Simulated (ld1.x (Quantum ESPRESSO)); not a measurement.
# Pseudopotential generation for Po: ultrasoft, LDA (PZ), fully relativistic.

polonium, ultrasoft, made with ld1.x (Quantum ESPRESSO) 7.5 (LDA (PZ), fully relativistic). Core [Xe] 4f14 5d10, reference 6s2 6p1 (charge +3). Waves: 6s (bound): rcut 1.35, rcutus 1.85 bohr; 6s channel at -0.75 Ry: rcut 1.35, rcutus 1.85 bohr; 6p (bound): rcut 2.40, rcutus 2.65 bohr; 6p channel at -1.8 Ry: rcut 2.40, rcutus 2.65 bohr. Local part: all-electron potential smoothed inside 1.70 bohr (lloc = -1). Core correction: a·sin(br)/r model core, default radius (core density twice the valence density). Augmentation charge: PSQ, inside the norm-conserving radii.

Open shells are filled in proportion to 2j + 1 (rel_dist='average').

Task: Is a potential produced?

Result: No. ld1.x (Quantum ESPRESSO) 7.5 stopped with "chargeps: negative rho": the spherical valence density built from the smooth waves and the augmentation charge turned negative at some radius.

The run behind this lasted 0.21 s of wall time on one thread (processor not recorded).
